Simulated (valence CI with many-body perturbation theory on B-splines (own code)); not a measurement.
## Th83+: electric-dipole lines

Level of theory: relativistic CI+MBPT: five valence electrons over a frozen Dirac-Fock core [He], a basis of 9 s, 9 p, 8 d, 6 f, 3 g, 1 h functions for each j, with the one-electron correlation potential Σ1 (screened to all orders), the two-electron term Σ2, the three-electron term Σ3, Breit, model QED; selected single and double excitations, second order for the rest (own B-spline code, finite nucleus).

The last digits are not significant, and no measured levels were compared; by estimate large intervals hold to a few tenths of a per cent, small ones and those within an open d or f shell to about a per cent. Among the levels kept, up to 1300 cm⁻¹ of a level comes from second order outside the variational space, and about a tenth of that is noise between levels of different J, which matters for small intervals.

Lines 201 to 250 of 256 in falling wavelength, among levels below 18559 eV, chosen from the strongest by gf and those to the six lowest levels. Wavelengths and rates use the calculated energies. Electric multipoles are in the length gauge, E1 and E2 with the static RPA response of the core. Weak lines are less certain than strong ones. Lines between different terms over intervals too small for the method are left out, as are lines whose strength nearly cancels. The highest levels of a list are the least certain.

Levels are named by their leading jj configuration (3d3/2^4 stands for four electrons in 3d with j = 3/2), which in mixed levels can hold well under half, so a name can repeat and another be missing. Letters in brackets count levels of one name in rising energy.

| λ vac (Å) | Upper | Lower | A (s⁻¹) | log gf | Branch % |
| --- | --- | --- | --- | --- | --- |
| 0.8548 | (2s^2 2p1/2 2p3/2 3d5/2) J=3/2 [b] | (2s^2 2p1/2 2p3/2^2) J=1/2 | 2.81e+15 | 0.09 | 88.0 |
| 0.8544 | (2s^2 2p1/2 2p3/2 3d5/2) J=1/2 | (2s^2 2p1/2 2p3/2^2) J=1/2 | 3.39e+15 | -0.13 | 91.5 |
| 0.8541 | (2s 2p1/2^2 2p3/2 3d5/2) J=5/2 | (2s 2p1/2^2 2p3/2^2) J=5/2 | 2.51e+15 | 0.22 | 85.3 |
| 0.8541 | (2s^2 2p1/2 2p3/2 3d5/2) J=7/2 [a] | (2s^2 2p1/2 2p3/2^2) J=5/2 | 4.20e+13 | -1.43 | 95.4 |
| 0.8541 | (2s 2p1/2^2 2p3/2 3p3/2) J=3/2 [a] | (2s^2 2p1/2 2p3/2^2) J=1/2 | 4.48e+14 | -0.71 | 40.2 |
| 0.8538 | (2s 2p1/2^2 2p3/2 3d5/2) J=7/2 | (2s 2p1/2^2 2p3/2^2) J=5/2 | 4.51e+15 | 0.60 | 99.5 |
| 0.8535 | (2s^2 2p1/2^2 3d5/2) J=5/2 | (2s^2 2p1/2^2 2p3/2) J=3/2 | 3.33e+15 | 0.34 | 100.0 |
| 0.8531 | (2s 2p1/2^2 2p3/2 3d5/2) J=3/2 | (2s 2p1/2^2 2p3/2^2) J=5/2 | 4.37e+14 | -0.72 | 14.8 |
| 0.8528 | (2s^2 2p1/2 2p3/2 3d5/2) J=3/2 [a] | (2s^2 2p1/2 2p3/2^2) J=5/2 | 1.63e+14 | -1.15 | 6.7 |
| 0.8526 | (2s^2 2p1/2 2p3/2 3d5/2) J=5/2 [a] | (2s^2 2p1/2 2p3/2^2) J=5/2 | 1.13e+15 | -0.13 | 37.0 |
| 0.8524 | (2s 2p1/2^2 2p3/2 3p3/2) J=1/2 [a] | (2s^2 2p1/2 2p3/2^2) J=1/2 | 3.19e+12 | -3.16 | 0.3 |
| 0.8516 | (2s^2 2p1/2 2p3/2 3d5/2) J=5/2 [b] | (2s^2 2p1/2 2p3/2^2) J=5/2 | 1.47e+15 | -0.02 | 31.0 |
| 0.8515 | (2s^2 2p1/2 2p3/2 3d5/2) J=3/2 [a] | (2s^2 2p1/2 2p3/2^2) J=3/2 | 2.16e+15 | -0.03 | 89.4 |
| 0.8513 | (2s^2 2p1/2 2p3/2 3d5/2) J=5/2 [a] | (2s^2 2p1/2 2p3/2^2) J=3/2 | 1.91e+15 | 0.10 | 62.7 |
| 0.8512 | (2s^2 2p1/2 2p3/2 3d5/2) J=7/2 [b] | (2s^2 2p1/2 2p3/2^2) J=5/2 | 4.63e+15 | 0.60 | 99.9 |
| 0.8504 | (2s^2 2p1/2 2p3/2 3d5/2) J=3/2 [b] | (2s^2 2p1/2 2p3/2^2) J=5/2 | 2.93e+14 | -0.90 | 9.2 |
| 0.8504 | (2s 2p1/2^2 2p3/2 3p3/2) J=7/2 | (2s^2 2p1/2 2p3/2^2) J=5/2 | 7.61e+14 | -0.18 | 98.5 |
| 0.8504 | (2s^2 2p1/2 2p3/2 3d5/2) J=5/2 [b] | (2s^2 2p1/2 2p3/2^2) J=3/2 | 3.24e+15 | 0.32 | 68.5 |
| 0.8497 | (2s 2p1/2^2 2p3/2 3p3/2) J=3/2 [a] | (2s^2 2p1/2 2p3/2^2) J=5/2 | 8.10e+13 | -1.45 | 7.3 |
| 0.8492 | (2s^2 2p1/2 2p3/2 3d5/2) J=3/2 [b] | (2s^2 2p1/2 2p3/2^2) J=3/2 | 5.34e+11 | -3.64 | 0.0 |
| 0.8488 | (2s^2 2p1/2 2p3/2 3d5/2) J=1/2 | (2s^2 2p1/2 2p3/2^2) J=3/2 | 3.11e+14 | -1.17 | 8.4 |
| 0.8484 | (2s 2p1/2^2 2p3/2 3p3/2) J=3/2 [a] | (2s^2 2p1/2 2p3/2^2) J=3/2 | 5.66e+13 | -1.61 | 5.1 |
| 0.8484 | (2s 2p1/2^2 2p3/2 3p3/2) J=5/2 [a] | (2s^2 2p1/2 2p3/2^2) J=5/2 | 3.88e+13 | -1.60 | 5.4 |
| 0.8471 | (2s 2p1/2^2 2p3/2 3p3/2) J=5/2 [a] | (2s^2 2p1/2 2p3/2^2) J=3/2 | 1.38e+14 | -1.05 | 19.2 |
| 0.8468 | (2s 2p1/2^2 2p3/2 3p3/2) J=1/2 [a] | (2s^2 2p1/2 2p3/2^2) J=3/2 | 5.95e+11 | -3.89 | 0.1 |
| 0.8463 | (2s 2p1/2^2 2p3/2 3p3/2) J=3/2 [b] | (2s^2 2p1/2 2p3/2^2) J=1/2 | 3.62e+12 | -2.81 | 0.7 |
| 0.8459 | (2s 2p1/2^2 2p3/2 3p3/2) J=1/2 [b] | (2s^2 2p1/2 2p3/2^2) J=1/2 | 3.66e+13 | -2.10 | 22.8 |
| 0.8433 | (2s 2p1/2^2 2p3/2 3p3/2) J=5/2 [b] | (2s^2 2p1/2 2p3/2^2) J=5/2 | 6.41e+12 | -2.39 | 1.1 |
| 0.8421 | (2s 2p1/2^2 2p3/2 3p3/2) J=5/2 [b] | (2s^2 2p1/2 2p3/2^2) J=3/2 | 2.33e+13 | -1.83 | 4.0 |
| 0.8419 | (2s 2p1/2^2 2p3/2 3p3/2) J=3/2 [b] | (2s^2 2p1/2 2p3/2^2) J=5/2 | 2.47e+12 | -2.98 | 0.5 |
| 0.8407 | (2s 2p1/2^2 2p3/2 3p3/2) J=3/2 [b] | (2s^2 2p1/2 2p3/2^2) J=3/2 | 8.44e+12 | -2.45 | 1.7 |
| 0.8404 | (2s 2p1/2^2 2p3/2 3p3/2) J=1/2 [b] | (2s^2 2p1/2 2p3/2^2) J=3/2 | 4.15e+12 | -3.06 | 2.6 |
| 0.7509 | (2s^2 2p1/2 2p3/2 3s) J=3/2 [a] | (2s^2 2p1/2^2 2p3/2) J=3/2 | 5.80e+13 | -1.71 | 15.0 |
| 0.7503 | (2s^2 2p1/2 2p3/2 3s) J=1/2 | (2s^2 2p1/2^2 2p3/2) J=3/2 | 1.11e+14 | -1.73 | 12.9 |
| 0.7501 | (2s^2 2p1/2 2p3/2 3s) J=5/2 | (2s^2 2p1/2^2 2p3/2) J=3/2 | 1.12e+14 | -1.25 | 25.8 |
| 0.7496 | (2s^2 2p1/2 2p3/2 3s) J=3/2 [b] | (2s^2 2p1/2^2 2p3/2) J=3/2 | 6.64e+13 | -1.65 | 8.1 |
| 0.7252 | (2s 2p1/2^2 2p3/2 3p1/2) J=5/2 | (2s^2 2p1/2^2 2p3/2) J=3/2 | 1.22e+15 | -0.24 | 99.3 |
| 0.7251 | (2s 2p1/2^2 2p3/2 3p1/2) J=3/2 [a] | (2s^2 2p1/2^2 2p3/2) J=3/2 | 4.72e+14 | -0.83 | 98.6 |
| 0.7203 | (2s 2p1/2^2 2p3/2 3p1/2) J=1/2 | (2s^2 2p1/2^2 2p3/2) J=3/2 | 1.22e+15 | -0.72 | 92.2 |
| 0.7203 | (2s 2p1/2^2 2p3/2 3p1/2) J=3/2 [b] | (2s^2 2p1/2^2 2p3/2) J=3/2 | 7.69e+14 | -0.62 | 88.0 |
| 0.6952 | (2s^2 2p1/2 2p3/2 3d3/2) J=5/2 [a] | (2s^2 2p1/2^2 2p3/2) J=3/2 | 1.05e+14 | -1.34 | 24.4 |
| 0.6952 | (2s^2 2p1/2 2p3/2 3d3/2) J=3/2 [a] | (2s^2 2p1/2^2 2p3/2) J=3/2 | 6.43e+14 | -0.73 | 51.3 |
| 0.6948 | (2s^2 2p1/2 2p3/2 3d3/2) J=1/2 [a] | (2s^2 2p1/2^2 2p3/2) J=3/2 | 1.64e+14 | -1.63 | 22.9 |
| 0.6938 | (2s^2 2p1/2 2p3/2 3d3/2) J=5/2 [b] | (2s^2 2p1/2^2 2p3/2) J=3/2 | 4.37e+15 | 0.28 | 95.8 |
| 0.6936 | (2s^2 2p1/2 2p3/2 3d3/2) J=3/2 [b] | (2s^2 2p1/2^2 2p3/2) J=3/2 | 3.89e+15 | 0.05 | 84.1 |
| 0.6931 | (2s^2 2p1/2 2p3/2 3d3/2) J=1/2 [b] | (2s^2 2p1/2^2 2p3/2) J=3/2 | 4.41e+15 | -0.20 | 91.1 |
| 0.6850 | (2s^2 2p1/2 2p3/2 3d5/2) J=5/2 [a] | (2s^2 2p1/2^2 2p3/2) J=3/2 | 6.56e+12 | -2.56 | 0.2 |
| 0.6843 | (2s^2 2p1/2 2p3/2 3d5/2) J=5/2 [b] | (2s^2 2p1/2^2 2p3/2) J=3/2 | 2.32e+13 | -2.01 | 0.5 |
| 0.6836 | (2s^2 2p1/2 2p3/2 3d5/2) J=3/2 [b] | (2s^2 2p1/2^2 2p3/2) J=3/2 | 8.59e+13 | -1.62 | 2.7 |
| 0.6833 | (2s^2 2p1/2 2p3/2 3d5/2) J=1/2 | (2s^2 2p1/2^2 2p3/2) J=3/2 | 7.45e+10 | -4.98 | 0.0 |

Task: How does gf follow from A for the line at 0.8419 Å?

Result: gf = 1.4992 × (2J+1)_upper × A / σ², with σ = 118772220 cm⁻¹ and 2J+1 = 4: gf = 0.00105.

Time and hardware: the calculation behind this needed 2.7 min (wall time) on one thread of Arm Neoverse V1. The host was shared with other jobs, which can slow a run.
